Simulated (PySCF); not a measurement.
A GIAO shielding run with PySCF (density fitting, non-relativistic, gas phase) on `C=C[C@@](F)(Cl)C(C)=S`, C5H6ClFS:

```
$ OMP_NUM_THREADS=1 python probes_run.py task.json out

{"job": {"kind": "nmr", "xc": "PBE0", "basis": "pcSseg-1"}, "charge": 0, "multiplicity": 1}
C      2.550689     0.109457    -0.298872
C      1.496876     0.038118     0.493123
C      0.166880    -0.468492     0.049448
F      0.139167    -0.694041    -1.295680
Cl    -0.107378    -2.102679     0.832092
C     -1.025998     0.355390     0.462453
C     -2.220856     0.245577    -0.408942
S     -0.992361     1.261392     1.805275
H      3.493170     0.479903     0.063429
H      2.508400    -0.194635    -1.331507
H      1.527860     0.336474     1.529629
H     -2.492016    -0.802797    -0.539623
H     -3.054237     0.796028     0.017330
H     -1.990873     0.639833    -1.400321
```

Hardware: 1 thread of an Intel Xeon, shared host. The job also computes population analyses, field gradients.

Task: How large is the calculation?

Result: 78 electrons, 180 basis functions and 978 auxiliary functions.

Task: How long does it take, and how much memory does it need?

Result: 45 s of wall time, with 14 SCF cycles and 5 response iterations; peak memory 0.89 GiB. Times on a shared host scatter by some tens of per cent.
